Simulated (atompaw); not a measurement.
Tm (Z = 69) PAW (atompaw): all-electron and pseudo phase curves

atompaw 4.2.0.5 input, output lines left out:

```
Tm 69
GGA-PBE scalarrelativistic loggrid 2001 logderivrange -6 5 276
6 6 5 4 0 0
6 1 0
5 2 1
4 3 12
0 0 0
c
c
c
c
v
v
c
c
c
v
v
c
c
v
v
3
2.75 2.25 2.05 1.70
n
n
y
0.45
n
y
0.8
n
custom polynom2 7 10 vanderbiltortho sinc
bessel
1.45
1.85
2.05
2.75
2.05
2.05
0.85
0.85
```

The phase is arctan(r·u′/u) with u = r·R(r), unwrapped; energies in Ry, scanned from -6 to 5 Ry. A pole is an energy at which the radial function vanishes at the test radius. The pseudo phase is shifted by a multiple of π to meet the all-electron one at the reference energy, and phase errors are pseudo minus all-electron; the curves can meet again beyond the range given. Levels narrower than the energy grid can be missing from the lists of poles.

Q: For each channel, where are the poles, and over which energies does the pseudopotential scatter like the atom?

A:

```
channel  radius (bohr)  reference energy (Ry)  poles, all-electron  poles, pseudo  unbroken range about the reference energy with phases within 0.05 rad  phase error 1 Ry above the reference energy (rad)
      s           2.76                  -0.33          -4.20, 2.55    -4.20, 2.53                                                        the whole range                                             -0.001
      p           2.76                  -0.10          -2.09, 4.08    -2.09, 3.42                                                              below 0.9                                             -0.049
      d           2.76                  -0.14                 0.68           0.68                                                        the whole range                                             +0.000
      f           2.76                  -0.70          -0.70, 3.81    -0.67, 3.84                                       not even at the reference energy                                             +0.001
```

A Bessel basis up to 400 Ry misses an occupied level by 0.80 Ry, so cutoffs and ghosts were not judged.

Phases in the d channel:

```csv
E (Ry),all-electron,pseudo
-6.00,1.421,1.421
-5.52,1.414,1.414
-5.04,1.406,1.406
-4.56,1.397,1.397
-4.08,1.387,1.387
-3.60,1.374,1.374
-3.12,1.357,1.357
-2.64,1.336,1.336
-2.16,1.306,1.306
-1.68,1.260,1.260
-1.20,1.177,1.177
-0.72,0.962,0.962
-0.24,-0.174,-0.174
0.24,-1.349,-1.349
0.72,-1.583,-1.583
1.20,-1.695,-1.695
1.68,-1.791,-1.791
2.16,-1.918,-1.917
2.64,-2.168,-2.166
3.12,-2.899,-2.892
3.60,-3.961,-3.954
4.08,-4.349,-4.345
4.56,-4.500,-4.498
```

Timing: the atompaw run behind this took 57 s on one thread (processor not recorded).
